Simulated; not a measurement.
Nd9+, 51 electrons, occupied as [Kr] 4d10 5s1 5p(1/2: 2, 3/2: 2) (not the ground configuration).

Calculated with a radial shooting solver on a logarithmic mesh with Libxc functionals: Dirac Kohn-Sham, PBE, spin-unpolarised, spherical densities, finite nucleus; Fermi nuclear charge, rms radius 4.9123 fm.

Energy parts (eV):
| part | energy |
|---|---|
| total | -261432.08 |
| kinetic | 281981.25 |
| electron-nucleus | -630673.70 |
| Hartree | 93171.43 |
| exchange-correlation | -5911.06 |

Orbitals (lengths in bohr, moments of r in powers of bohr; r(max) is where P^2 peaks):
| orbital | occ. | eigenvalue (eV) | r(max) |
|---|---|---|---|
| 1s1/2 | 2 | -43516.26 | 0.01510 |
| 2s1/2 | 2 | -7171.023 | 0.08566 |
| 2p1/2 | 2 | -6792.621 | 0.06509 |
| 2p3/2 | 4 | -6272.780 | 0.07054 |
| 3s1/2 | 2 | -1685.774 | 0.2440 |
| 3p1/2 | 2 | -1524.225 | 0.2309 |
| 3p3/2 | 4 | -1420.451 | 0.2426 |
| 3d3/2 | 4 | -1138.982 | 0.1943 |
| 3d5/2 | 6 | -1116.584 | 0.1976 |
| 4s1/2 | 2 | -460.2932 | 0.5622 |
| 4p1/2 | 2 | -398.7027 | 0.5686 |
| 4p3/2 | 4 | -375.1721 | 0.5926 |
| 4d3/2 | 4 | -273.2331 | 0.6038 |
| 4d5/2 | 6 | -268.8945 | 0.6113 |
| 5s1/2 | 1 | -166.1456 | 1.211 |
| 5p1/2 | 2 | -145.3174 | 1.279 |
| 5p3/2 | 2 | -139.9322 | 1.326 |

The highest occupied level is 5p3/2 at -139.93 eV. The density falls to 0.001 e/bohr^3 at r = 2.71 bohr. The electron density at the nucleus is 4.536e+05 e/bohr^3. Summed over all electrons, <r^2> = 20.43 bohr^2, which gives a Langevin (diamagnetic) susceptibility term of -16.2 x 10^-6 cm^3/mol.

The run behind this needed 0.09 s of wall time on one thread (processor not recorded).
